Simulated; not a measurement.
Results of a calculation; reference values are marked as such.
Kinetic energies: the exact non-interacting value of the Kohn-Sham orbitals and orbital-free approximations, as 100 (|E| - |E exact|)/|E exact|, negative where the magnitude is too small. Species: Cs43+ [Ne] 3s2; Mg2+ [Ne]. Level of theory: non-relativistic Kohn-Sham, PBE, spin-polarised, spherical densities, point nucleus (a radial shooting solver on a logarithmic mesh with Libxc functionals). Every spin shell is full or empty, so the densities are truly spherical. Functionals are evaluated on that one density, not self-consistently.

exact (hartree): Cs43+ 5825.78; Mg2+ 198.777
Thomas-Fermi: Cs43+ -6.53; Mg2+ -7.91
von Weizsacker: Cs43+ -46.18; Mg2+ -33.37
TF + vW/9: Cs43+ -0.55; Mg2+ -0.50
APBEK: Cs43+ +0.25; Mg2+ +0.23
revAPBEK: Cs43+ +0.54; Mg2+ +0.66
Pearson: Cs43+ -1.30; Mg2+ -1.98
LKT: Cs43+ +26.51; Mg2+ +34.48
PG1: Cs43+ +21.34; Mg2+ +28.25
Ernzerhof: Cs43+ 0.00; Mg2+ +0.34

Two timed runs behind this took 0.17 s of wall time each, on one thread (processor not recorded).
